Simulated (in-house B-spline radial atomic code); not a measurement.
A calculation on the uranium ion U⁺ (an excited or competing configuration): its settings, and results tabulated from the run. Level of theory: Dirac-Hartree-Fock, average of configuration, Fermi nucleus of rms radius 5.8571 fm; calculated with a radial B-spline atomic code at the basis-set limit.

Command:
```bash
python run_scf.py task.json out
```
Settings (nuclear radius in fm, mass in u):
```
Z                92
configuration    [Xe] 4f14 5d10 5f3 6s2 6p5 7s2 7g1
hamiltonian      dirac
method           hf
spin_polarised   False
nucleus          fermi
rms_radius       5.8571
atomic_mass      238.05079
speed_of_light   137.035999084
```

Output (hartree, bohr):
```
 radial grid: 92 intervals, B-splines of order 8, outer radius 173.4 bohr

 iter        energy (Eh)    residual
    1      -28042.751518    1.75e+00
    2      -28049.265947    2.01e-01
    3      -28050.573543    7.26e-02
    4      -28050.729192    2.95e-02
    5      -28050.756269    7.08e-03
    6      -28050.758837    2.24e-03
    7      -28050.759013    7.26e-04
    8      -28050.759046    2.96e-04
    9      -28050.759050    2.42e-05
   10      -28050.759050    3.03e-06
   11      -28050.759050    6.26e-07

 total energy                    -28050.75905
 kinetic                           34279.8656
 electron-nucleus                 -72274.7841
 electron-electron                  9944.1594

 first-order corrections (not in the total)
   Gaunt                            42.0175
   retardation                      -4.4301
   frequency dependence             -1.0037
   self-energy                      33.8783
   Uehling                          -8.4400
   Wichmann-Kroll                    0.4496
   recoil                            0.0368

 orbital      occ     eigenvalue          <r>       <r^2>       <1/r>     <1/r^3>       r_max    small
 1s1/2      2.000     -4279.7668    0.0136583 0.000262032     122.409           -    0.008132  1.27e-01
 2s1/2      2.000      -806.8057    0.0565287   0.0038577     30.9592           -     0.04855  3.00e-02
 2p1/2      2.000      -777.0443    0.0458332  0.00266433     30.8799           -      0.0347  3.01e-02
 2p3/2      4.000      -636.2394    0.0560208  0.00382626      22.776     35253.5     0.04359  2.55e-02
 3s1/2      2.000      -207.2671     0.147046   0.0249104     11.2782           -      0.1369  1.03e-02
 3p1/2      2.000      -193.7619     0.138283   0.0224247     11.1748           -      0.1269  1.03e-02
 3p3/2      4.000      -160.9845     0.156544   0.0285135     9.04176     8773.42      0.1444  8.92e-03
 3d3/2      4.000      -139.6813     0.135208    0.021462      8.9246     1553.01      0.1113  8.77e-03
 3d5/2      6.000      -133.0815      0.14061   0.0230843     8.49281     1197.55       0.116  8.43e-03
 4s1/2      2.000       -54.9836     0.319828    0.115552     4.82014           -       0.305  3.72e-03
 4p1/2      2.000       -48.8536     0.318416    0.115452     4.70884           -      0.3012  3.62e-03
 4p3/2      4.000       -40.2011      0.35345    0.141936     4.00019     2322.33      0.3346  3.14e-03
 4d3/2      4.000       -30.3939     0.350559    0.141608     3.81362       386.5      0.3229  2.92e-03
 4d5/2      6.000       -28.7908     0.361271    0.150154     3.66295     290.544      0.3327  2.79e-03
 5s1/2      2.000       -13.2529     0.671976    0.504272     2.11075           -      0.6363  1.16e-03
 5p1/2      2.000       -10.7823     0.700386    0.550475     1.99876           -      0.6554  1.06e-03
 5p3/2      4.000        -8.7486     0.775771    0.675045     1.74261     523.425       0.724  9.02e-04
 4f5/2      6.000       -15.8652     0.351384    0.144472     3.38313      70.943      0.2841  2.43e-03
 4f7/2      8.000       -15.4532     0.356688    0.148711     3.32665     66.4705      0.2884  2.38e-03
 5d3/2      4.000        -5.0080     0.869095    0.857155     1.52346     72.0607      0.7833  7.16e-04
 5d5/2      6.000        -4.6995     0.896857    0.912433     1.46651     53.2135      0.8071  6.76e-04
 5f5/2      1.286        -0.9942      1.34446     2.16331    0.972102     6.14434       1.042  3.19e-04
 5f7/2      1.714        -0.9661      1.37179     2.25389    0.951889     5.64802        1.06  3.08e-04
 6s1/2      2.000        -2.7419      1.47386     2.42189    0.900077           -       1.358  2.87e-04
 6p1/2      1.667        -1.9554      1.62854     2.97212    0.808476           -       1.475  2.38e-04
 6p3/2      3.333        -1.5842      1.83565     3.77691    0.702162     88.4562       1.652  1.87e-04
 7s1/2      2.000        -0.6448      3.49203     13.5256     0.35996           -       3.187  5.28e-05
 7g7/2      0.444        -0.0409      31.5888     1129.21   0.0412548 0.000279301       35.12  1.11e-06
 7g9/2      0.556        -0.0409      31.5876     1129.14   0.0412586 0.000279526       35.12  1.11e-06

 Slater integrals (Eh)
   F0(5f5/2,5f5/2)               0.676275
   F2(5f5/2,5f5/2)               0.338372
   F4(5f5/2,5f5/2)               0.220446
   F0(5f5/2,5f7/2)               0.669520
   F2(5f5/2,5f7/2)               0.334839
   F4(5f5/2,5f7/2)               0.218059
   G2(5f5/2,5f7/2)               0.334514
   G4(5f5/2,5f7/2)               0.217885
   G6(5f5/2,5f7/2)               0.159615
   F0(5f5/2,6p1/2)               0.596167
   G2(5f5/2,6p1/2)               0.215721
   F0(5f5/2,6p3/2)               0.549176
   F2(5f5/2,6p3/2)               0.248417
   G2(5f5/2,6p3/2)               0.166667
   G4(5f5/2,6p3/2)               0.123271
   F0(5f5/2,7g7/2)               0.041254
   F2(5f5/2,7g7/2)               0.000601
   F4(5f5/2,7g7/2)               0.000059
   G1(5f5/2,7g7/2)               0.000016
   G3(5f5/2,7g7/2)               0.000009
   G5(5f5/2,7g7/2)               0.000006
   F0(5f5/2,7g9/2)               0.041258
   F2(5f5/2,7g9/2)               0.000602
   F4(5f5/2,7g9/2)               0.000059
   (list cut)
```

Cost of the run: 7.7 s on 1 thread of Arm Neoverse V2, with other jobs on the host.

For the Dirac Hamiltonian the kinetic term is c α·p + (β - 1)c².
